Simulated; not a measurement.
Task: Species: U4+. Configuration: [Rn] 5f1.75 7p0.25 (fractional occupations, a model configuration). Calculated with a radial shooting solver on a logarithmic mesh with Libxc functionals: Dirac Kohn-Sham, PBE, spin-unpolarised, spherical densities, finite nucleus; open shells fill j = l - 1/2 first; Fermi nuclear charge, rms radius 5.8571 fm. Some entries of the table are withheld. Estimate them.

| orbital | occ. | eigenvalue (eV) | <r> (bohr) | <1/r> (bohr^-1) |
|---|---|---|---|---|
| 1s1/2 | 2 | -115685.7 | 0.01366 | 122.4 |
| 2s1/2 | 2 | -21640.61 | 0.05656 | 30.96 |
| 2p1/2 | 2 | -20891.37 | 0.04577 | 30.95 |
| 2p3/2 | 4 | -17064.77 | 0.05599 | 22.79 |
| 3s1/2 | 2 | (1) | 0.1472 | 11.27 |
| 3p1/2 | 2 | -5147.696 | 0.1382 | 11.19 |
| 3p3/2 | 4 | -4266.097 | 0.1566 | 9.030 |
| 3d3/2 | 4 | -3710.040 | 0.1351 | 8.933 |
| 3d5/2 | 6 | -3531.110 | 0.1405 | 8.498 |
| 4s1/2 | 2 | -1429.879 | 0.3201 | 4.831 |
| 4p1/2 | 2 | -1273.097 | 0.3183 | 4.724 |
| 4p3/2 | 4 | -1043.249 | 0.3548 | 3.983 |
| 4d3/2 | 4 | -791.2884 | 0.3516 | 3.803 |
| 4d5/2 | 6 | -748.9953 | 0.3626 | 3.650 |
| 4f5/2 | 6 | -417.9984 | (2) | 3.383 |
| 4f7/2 | 8 | -406.9792 | (3) | 3.325 |
| 5s1/2 | 2 | -348.8304 | 0.6677 | 2.143 |
| 5p1/2 | 2 | -287.8003 | 0.6943 | 2.033 |
| 5p3/2 | 4 | -233.3322 | 0.7726 | 1.760 |
| 5d3/2 | 4 | -143.3497 | 0.8641 | 1.540 |
| 5d5/2 | 6 | -135.2094 | 0.8915 | 1.484 |
| 6s1/2 | 2 | -85.1883 | 1.441 | 0.9256 |
| 6p1/2 | 2 | -66.7560 | 1.585 | 0.8327 |
| 6p3/2 | 4 | -56.7289 | 1.775 | 0.7282 |
| 5f5/2 | 1.75 | -41.6461 | 1.303 | (4) |
| 5f7/2 | 0 | -40.6519 | 1.328 | (5) |
| 6d3/2 | 0 | -34.1052 | (6) | 0.5562 |
| 6d5/2 | 0 | -33.0354 | (7) | 0.5387 |
| 7s1/2 | 0 | -31.0104 | 3.047 | 0.4231 |
| 7p1/2 | 0.25 | -25.7074 | 3.421 | 0.3758 |
| 7p3/2 | 0 | -23.4089 | 3.728 | 0.3427 |

Result: 
(1) 3s1/2 eigenvalue (eV): -5493.469
(2) 4f5/2 <r> (bohr): 0.3520
(3) 4f7/2 <r> (bohr): 0.3574
(4) 5f5/2 <1/r> (bohr^-1): 1.002
(5) 5f7/2 <1/r> (bohr^-1): 0.9819
(6) 6d3/2 <r> (bohr): 2.290
(7) 6d5/2 <r> (bohr): 2.358

Time and hardware: the run behind this took 0.28 s of wall time on one thread of Arm Neoverse N1. The host was shared with other jobs, which can slow a run.
